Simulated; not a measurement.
Values are calculated unless marked as measured or tabulated.
Question: No66+, 36 electrons, occupied as [Kr]. Level of theory: scalar-relativistic Kohn-Sham, PBE, spin-unpolarised, spherical densities, point nucleus (a radial shooting solver on a logarithmic mesh with Libxc functionals). Some entries of the table are withheld. Estimate them.

| orbital | occ. | eigenvalue (hartree) | <r> (bohr) | <r^2> (bohr^2) |
|---|---|---|---|---|
| 1s | 2 | (1) | 0.01157 | 0.0001914 |
| 2s | 2 | -1229.653 | 0.04851 | 0.002816 |
| 2p | 6 | -1006.927 | (2) | 0.002697 |
| 3s | 2 | -426.7406 | 0.1242 | 0.01768 |
| 3p | 6 | -365.6365 | 0.1303 | (3) |
| 3d | 10 | -323.3596 | 0.1187 | 0.01637 |
| 4s | 2 | (4) | 0.2478 | 0.06919 |
| 4p | 6 | -182.0136 | 0.2636 | 0.07879 |

Answer: 
(1) 1s eigenvalue (hartree): -5682.847
(2) 2p <r> (bohr): 0.04685
(3) 3p <r^2> (bohr^2): 0.01971
(4) 4s eigenvalue (hartree): -204.5200

The calculation behind this needed 0.1 s on one thread (processor not recorded).
